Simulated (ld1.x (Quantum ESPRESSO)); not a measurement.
**Np: TM pseudisation with LDA (PZ), scalar-relativistic reference atom.**

```json
{
 "Element": "neptunium",
 "Generator": "ld1.x (Quantum ESPRESSO) 7.5",
 "Type": "norm-conserving Troullier–Martins (Kleinman–Bylander form)",
 "Functional": "LDA (PZ)",
 "Relativity": "scalar-relativistic",
 "Frozen core": "[Rn]",
 "Valence charge": "7",
 "Reference configuration": "5f4 6d1 7s1 7p0 (charge +1)",
 "Partial waves": "7s (bound): rc 2.60 bohr; 6d (bound): rc 1.05 bohr; 5f (bound): rc 1.35 bohr; 7p (bound, empty): rc 4.20 bohr",
 "Local potential": "the p channel",
 "Core correction": "none"
}
```

All-electron outer shells of the reference configuration (LDA (PZ), scalar-relativistic, ld1.x):

```tsv
shell	level (eV)	outermost node (bohr)	outermost maximum (bohr)
6s	-56.43	0.76	1.31
6p	-30.36	0.87	1.58
5f	-10.63	0.43	1.02
7s	-9.73	1.70	3.25
6d	-8.13	1.05	2.32
7p	-5.53	2.14	4.34
```

Is a potential produced?

No. ld1.x (Quantum ESPRESSO) 7.5 stopped with "run_pseudo: Errors in PS-KS equation": the pseudo-atom solver did not find the valence states with the expected number of nodes, which is the usual sign of a ghost state. Before that it printed "Warning: n=3, l=2 expected 0 nodes, found 1".

Timing: the run behind this lasted 0.56 s of wall time on one thread (processor not recorded).
